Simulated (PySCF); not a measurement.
Working with the constants of CfH

r²SCAN0 constants of CfH, sextet, about 9.9 electrons in the 5f shell (Mulliken), real f orbitals that mix terms (Cf cc-pVDZ-X2C, H cc-pVDZ-DK; spin-free X2C with a Gaussian nucleus (PySCF 2.14); masses 251.0796 and 1.0078 u):

```
ωe                      : 1236.3 cm⁻¹
ωexe                    : 18.5 cm⁻¹
Be                      : 3.9708 cm⁻¹
αe                      : 0.0919 cm⁻¹
De to Cf (5f10 7s2) + H : 1.67 eV
```

(1) What force constant and bond length do these constants imply?

(2) Estimate the centrifugal constant D from the Kratzer relation and find the Dunham coefficient a1.

These are scalar-relativistic numbers at best; spin–orbit coupling would shift them, the dissociation energy most. With d or f electrons several states lie close, and the lowest PBE0 determinant need not be the measured ground state.

Results:

(1) Reduced mass μred = 1.0038 u; k = 5.8918×10⁻⁷·μred·ωe² (u, cm⁻¹, mdyn/Å) = 0.904 mdyn/Å; Re = √(16.8576/(μred·Be)) (u, cm⁻¹, Å) = 2.057 Å.

(2) D = 4Be³/ωe² = 0.000164 cm⁻¹; a1 = −1 − αeωe/(6Be²) = -2.20.
